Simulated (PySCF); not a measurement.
# [No(H2O)]2+ at several levels of theory

Computed with PySCF 2.14.0 (density fitting, no spin-orbit coupling) at the geometry relaxed with PBE0:

```xyz
4
[No(H2O)]2+ (singlet)
No    0.0000    0.0000    0.0244
O     0.0000    0.0000    2.3319
H     0.7692    0.0000    2.9352
H    -0.7692    0.0000    2.9352
```

```
level                                                       basis    state  HOMO (eV)  gap (eV)  charge on No1 (e)  population of f-type functions on No1 (core shells left out)  dipole about the centre of mass (D)  largest force component (eV/Å)
 PBE0    No Stuttgart RSC 1997 with ECP60, O def2-SVP, H def2-SVP  singlet     -20.17      7.06               1.77                                                         14.00                                 3.33                            0.00
 BP86                                                    the same  singlet     -17.58      3.73               1.73                                                         14.00                                 3.48                            0.71
 PBE0  No Stuttgart RSC 1997 with ECP60, O def2-TZVP, H def2-TZVP  singlet     -20.22      7.09               1.82                                                         14.00                                 3.25                            0.41
```

Charges are Mulliken's, which hang on the basis. The relaxation used the grid (50, 194), these runs (75, 302) or, all-electron (x2c bases, spin-free X2C Hamiltonian), (99, 590).

Task: What does TPSS with No Stuttgart RSC 1997 with ECP60, O def2-SVP, H def2-SVP give here?

Result: state singlet, HOMO (eV) -17.40, gap (eV) 3.61, charge on No1 (e) 1.74, population of f-type functions on No1 (core shells left out) 14.00, dipole about the centre of mass (D) 3.44, largest force component (eV/Å) 0.58. Time: 11 s on 2 threads of Intel(R) Xeon(R) Platinum 8375C CPU @ 2.90GHz (Ice Lake) (shared host), from an already converged density.

In the first row's basis the gap widens with exact exchange: 3.6 to 3.7 eV for TPSS, BP86 (none); 7.1 eV for PBE0 (a fixed share).

No other spin state of this charge was computed.
